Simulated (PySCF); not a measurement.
PySCF input (HF/def2-TZVPD):

```python
from pyscf import gto, scf, dft

mol = gto.M(
    atom='''
    Rb   -0.00000000   -0.00000000   -1.22824055
    Cl    0.00000000    0.00000000    2.67322944
    ''',
    basis='def2-tzvpd',
    ecp='def2-tzvp',
    charge=1,
    spin=1,
    symmetry='C2v',
    verbose=4,
)

mf = scf.UHF(mol).density_fit(auxbasis='def2-universal-jkfit')
mf.conv_tol = 1e-9
mf.max_cycle = 100
mf.max_memory = 1500
mf.kernel()
if not mf.converged:
    mf = mf.newton()
    mf.kernel(mf.make_rdm1())
mf.analyze()
```

Output:

```
ECP def2-tzvp not found for  Cl
PySCF version 2.14.0

[INPUT] verbose = 4
[INPUT] num. atoms = 2
[INPUT] num. electrons = 25
[INPUT] charge = 1
[INPUT] spin (= nelec alpha-beta = 2S) = 1
[INPUT] symmetry C2v subgroup None
[INPUT] Mole.unit = angstrom
[INPUT] Symbol           X                Y                Z      unit          X                Y                Z       unit  Magmom
[INPUT]  1 Rb     0.000000000000   0.000000000000  -1.228240550000 AA    0.000000000000   0.000000000000  -2.321038254585 Bohr   0.0
[INPUT]  2 Cl     0.000000000000   0.000000000000   2.673229440000 AA    0.000000000000   0.000000000000   5.051671509724 Bohr   0.0

nuclear repulsion = 20.7522071112381
point group symmetry = Coov, use subgroup C2v
symmetry origin: [0.00000000e+00 0.00000000e+00 4.54934039e-09]
symmetry axis x: [1. 0. 0.]
symmetry axis y: [0. 1. 0.]
symmetry axis z: [0. 0. 1.]
num. orbitals of irrep A1 = 36
num. orbitals of irrep A2 = 7
num. orbitals of irrep B1 = 18
num. orbitals of irrep B2 = 18
number of shells = 29
number of NR pGTOs = 115
number of NR cGTOs = 79
basis = def2-tzvpd
ecp = def2-tzvp

******** <class 'pyscf.df.df_jk.DFSymAdaptedUHF'> ********
method = DFSymAdaptedUHF
initial guess = minao
damping factor = 0
level_shift factor = 0
DIIS = <class 'pyscf.scf.diis.CDIIS'>
diis_start_cycle = 1
diis_space = 8
diis_damp = 0
SCF conv_tol = 1e-09
SCF conv_tol_grad = None
SCF max_cycles = 100
direct_scf = False
number electrons alpha = 13  beta = 12
Freeze 0 electrons in irreps []
    25 free electrons in irreps A1 A2 B1 B2
Set gradient conv threshold to 3.16228e-05
******** <class 'pyscf.df.df.DF'> ********
auxbasis = def2-universal-jkfit
init E= -480.269556205727
alpha HOMO (B2) = -0.498642484268611  LUMO (A1) = -0.146612446236709
beta  HOMO (B1) = -0.498642484268615  LUMO (B2) = -0.498642484268611

WARN: HOMO -0.498642484268611 >= LUMO -0.498642484268611

WARN: alpha-B1 HOMO -0.498642484268615 > system LUMO -0.498642484268611

WARN: alpha-B2 HOMO -0.498642484268611 > system LUMO -0.498642484268611

WARN: beta-B1 HOMO -0.498642484268615 > system LUMO -0.498642484268611
[...]
beta  HOMO (B1) = -0.616361540614307  LUMO (B2) = -0.175735286465223
  HOMO = -0.616361540614  LUMO = -0.175735286465  gap/eV = 11.99005
Extra cycle  E= -483.144092846697  delta_E= -6.82e-12  |g|= 1.19e-06  |ddm|= 2.4e-06
converged SCF energy = -483.144092846697  <S^2> = 0.760105  2S+1 = 2.0100796
**** SCF Summaries ****
Total Energy =                        -483.144092846697447
Nuclear Repulsion Energy =              20.752207111238093
One-electron Energy =                 -711.770236604781644
Two-electron Energy =                  207.873936646846090
Two-electron Coulomb Energy =          238.729300967778812
DFT Exchange-Correlation Energy =      -30.855364320932722
HOMO-LUMO gap [eV] =                    11.990051092197350
Wave-function symmetry = B2
alpha occupancy for each irrep:     A1   A2   B1   B2
                                     7    0    3    3
beta  occupancy for each irrep:     A1   A2   B1   B2
                                     7    0    3    2
**** MO energy ****
alpha MO #1 (A1 #1), energy= -105.026885009255 occ= 1
alpha MO #2 (A1 #2), energy= -10.7516852711963 occ= 1
alpha MO #3 (B2 #1), energy= -8.23755520761687 occ= 1
alpha MO #4 (A1 #3), energy= -8.21331382750052 occ= 1
alpha MO #5 (B1 #1), energy= -8.21322109630571 occ= 1
alpha MO #6 (A1 #4), energy= -1.77105598890645 occ= 1
alpha MO #7 (A1 #5), energy= -1.27412194229849 occ= 1
alpha MO #8 (B2 #2), energy= -1.00350824240781 occ= 1
alpha MO #9 (B1 #2), energy= -1.00335414461209 occ= 1
alpha MO #10 (A1 #6), energy= -1.0026695902285 occ= 1
alpha MO #11 (B2 #3), energy= -0.717637646610472 occ= 1
alpha MO #12 (A1 #7), energy= -0.642981028043899 occ= 1
alpha MO #13 (B1 #3), energy= -0.63854991661783 occ= 1
alpha MO #14 (A1 #8), energy= -0.131910818884435 occ= 0
alpha MO #15 (B2 #4), energy= -0.0875524229412932 occ= 0
alpha MO #16 (B1 #4), energy= -0.0864096971689747 occ= 0
alpha MO #17 (A1 #9), energy= -0.079962026511038 occ= 0
alpha MO #18 (A1 #10), energy= -0.0561367662745019 occ= 0
alpha MO #19 (A2 #1), energy= -0.0561362530207126 occ= 0
alpha MO #20 (B2 #5), energy= -0.0545431192778221 occ= 0
alpha MO #21 (B1 #5), energy= -0.0527055924636084 occ= 0
alpha MO #22 (A1 #11), energy= -0.0472878806294309 occ= 0
alpha MO #23 (A1 #12), energy= -0.0436103855642132 occ= 0
alpha MO #24 (A1 #13), energy= -0.0088292087599854 occ= 0
alpha MO #25 (B2 #6), energy= -0.00857912799494248 occ= 0
alpha MO #26 (B1 #6), energy= -0.0067770465287495 occ= 0
alpha MO #27 (B2 #7), energy= -0.00654554228533662 occ= 0
alpha MO #28 (A2 #2), energy= -0.00602806355319513 occ= 0
alpha MO #29 (A1 #14), energy= -0.00600065159937889 occ= 0
alpha MO #30 (B1 #7), energy= -0.00551723960382624 occ= 0
alpha MO #31 (A1 #15), energy= 0.0176182335042786 occ= 0
alpha MO #32 (B2 #8), energy= 0.0228956503971425 occ= 0
alpha MO #33 (A1 #16), energy= 0.0263649711770482 occ= 0
alpha MO #34 (B1 #8), energy= 0.0298445919287307 occ= 0
alpha MO #35 (A1 #17), energy= 0.121777883350475 occ= 0
alpha MO #36 (A2 #3), energy= 0.14320988652595 occ= 0
alpha MO #37 (A1 #18), energy= 0.146921498407217 occ= 0
alpha MO #38 (B2 #9), energy= 0.171634017363795 occ= 0
alpha MO #39 (B1 #9), energy= 0.188711529705483 occ= 0
alpha MO #40 (A1 #19), energy= 0.196845864445663 occ= 0
alpha MO #41 (A2 #4), energy= 0.29727656786112 occ= 0
alpha MO #42 (A1 #20), energy= 0.2972775206894 occ= 0
alpha MO #43 (B2 #10), energy= 0.299236881193622 occ= 0
alpha MO #44 (B1 #10), energy= 0.299833374613922 occ= 0
alpha MO #45 (A1 #21), energy= 0.325429785713405 occ= 0
alpha MO #46 (B2 #11), energy= 0.458816835213602 occ= 0
alpha MO #47 (A1 #22), energy= 0.480868374513356 occ= 0
alpha MO #48 (B1 #11), energy= 0.490625093136682 occ= 0
alpha MO #49 (B2 #12), energy= 0.537062166452204 occ= 0
alpha MO #50 (B1 #12), energy= 0.537873545937897 occ= 0
alpha MO #51 (A1 #23), energy= 0.579411757857001 occ= 0
alpha MO #52 (A2 #5), energy= 0.604088948457978 occ= 0
alpha MO #53 (A1 #24), energy= 0.60634194272275 occ= 0
alpha MO #54 (B2 #13), energy= 0.627511606575329 occ= 0
alpha MO #55 (B1 #13), energy= 0.667975783901218 occ= 0
alpha MO #56 (A1 #25), energy= 0.695301609257299 occ= 0
alpha MO #57 (A1 #26), energy= 0.74049818832998 occ= 0
alpha MO #58 (A1 #27), energy= 0.999085818925607 occ= 0
alpha MO #59 (A1 #28), energy= 2.05189258514056 occ= 0
alpha MO #60 (A2 #6), energy= 2.05565393593553 occ= 0
alpha MO #61 (B2 #14), energy= 2.07371034653773 occ= 0
alpha MO #62 (B1 #14), energy= 2.11052650426705 occ= 0
alpha MO #63 (A1 #29), energy= 2.13506644959295 occ= 0
alpha MO #64 (B2 #15), energy= 2.18665889384673 occ= 0
alpha MO #65 (A1 #30), energy= 2.19365069601999 occ= 0
alpha MO #66 (B1 #15), energy= 2.19504853299353 occ= 0
alpha MO #67 (A2 #7), energy= 2.21558579594735 occ= 0
alpha MO #68 (B2 #16), energy= 2.21592090720952 occ= 0
alpha MO #69 (B1 #16), energy= 2.25353584174802 occ= 0
alpha MO #70 (A1 #31), energy= 2.25420047083399 occ= 0
alpha MO #71 (B2 #17), energy= 2.40898603864873 occ= 0
alpha MO #72 (B1 #17), energy= 2.4628757814706 occ= 0
alpha MO #73 (A1 #32), energy= 2.4829366926794 occ= 0
alpha MO #74 (B2 #18), energy= 11.3088691246279 occ= 0
alpha MO #75 (B1 #18), energy= 11.3474188734816 occ= 0
alpha MO #76 (A1 #33), energy= 11.3630632324123 occ= 0
alpha MO #77 (A1 #34), energy= 12.9599334497847 occ= 0
alpha MO #78 (A1 #35), energy= 25.2432550951668 occ= 0
alpha MO #79 (A1 #36), energy= 39.2444749937107 occ= 0
beta  MO #1 (A1 #1), energy= -105.014536311952 occ= 1
beta  MO #2 (A1 #2), energy= -10.7403757261953 occ= 1
beta  MO #3 (A1 #3), energy= -8.20691118964614 occ= 1
beta  MO #4 (B1 #1), energy= -8.20687643192727 occ= 1
beta  MO #5 (B2 #1), energy= -8.187115778735 occ= 1
beta  MO #6 (A1 #4), energy= -1.77107423354928 occ= 1
beta  MO #7 (A1 #5), energy= -1.1521796967039 occ= 1
beta  MO #8 (B2 #2), energy= -1.00350890470587 occ= 1
beta  MO #9 (B1 #2), energy= -1.00336164764557 occ= 1
beta  MO #10 (A1 #6), energy= -1.00267160737806 occ= 1
beta  MO #11 (A1 #7), energy= -0.620851410741246 occ= 1
beta  MO #12 (B1 #3), energy= -0.616361540614307 occ= 1
beta  MO #13 (B2 #3), energy= -0.175735286465223 occ= 0
beta  MO #14 (A1 #8), energy= -0.1316548663075 occ= 0
beta  MO #15 (B1 #4), energy= -0.0863763370730002 occ= 0
beta  MO #16 (B2 #4), energy= -0.0858290956536152 occ= 0
beta  MO #17 (A1 #9), energy= -0.0793740210463501 occ= 0
beta  MO #18 (A2 #1), energy= -0.0560740419982105 occ= 0
beta  MO #19 (A1 #10), energy= -0.0560680319362885 occ= 0
beta  MO #20 (B1 #5), energy= -0.0525898383627919 occ= 0
beta  MO #21 (B2 #5), energy= -0.0508797601053601 occ= 0
beta  MO #22 (A1 #11), energy= -0.0464574535145128 occ= 0
beta  MO #23 (A1 #12), energy= -0.0434445548406394 occ= 0
```
